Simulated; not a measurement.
Exchange energies: the exact (Fock) value of the Kohn-Sham orbitals and density-functional approximations, in hartree. Species: Mg+ [Ne] 3s1; In+ [Kr] 4d10 5s2; S4+ [Ne] 3s2; Fr [Rn] 7s1; Cr+ [Ar] 3d5. All-electron calculation, non-relativistic Kohn-Sham, PBE, spin-polarised, spherical densities, point nucleus. Program: a radial shooting solver on a logarithmic mesh with Libxc functionals. Every spin shell is full or empty, so the densities are truly spherical. Functionals are evaluated on that one density, not self-consistently.

functional       Mg+       In+       S4+        Fr       Cr+
exact       -15.8192  -153.542  -23.4997  -394.333  -47.5466
LDA          -14.463   -146.06   -21.575   -379.72   -44.438
PBE          -15.749   -152.92   -23.381   -392.84   -47.415
PW91         -15.814   -153.57   -23.478   -394.34   -47.621
PW86         -15.938   -153.30   -23.641   -392.53   -47.781
AM05         -14.657   -146.58   -21.828   -380.43   -44.770
B86b         -15.855   -153.57   -23.532   -394.15   -47.680
APBE         -15.942   -154.06   -23.656   -395.07   -47.888
TPSS         -15.887   -153.15   -23.561   -392.41   -47.679

Cost: 5 timed runs behind this took 0.17 to 0.47 s of wall time each (median 0.24 s), on one thread (processor not recorded).
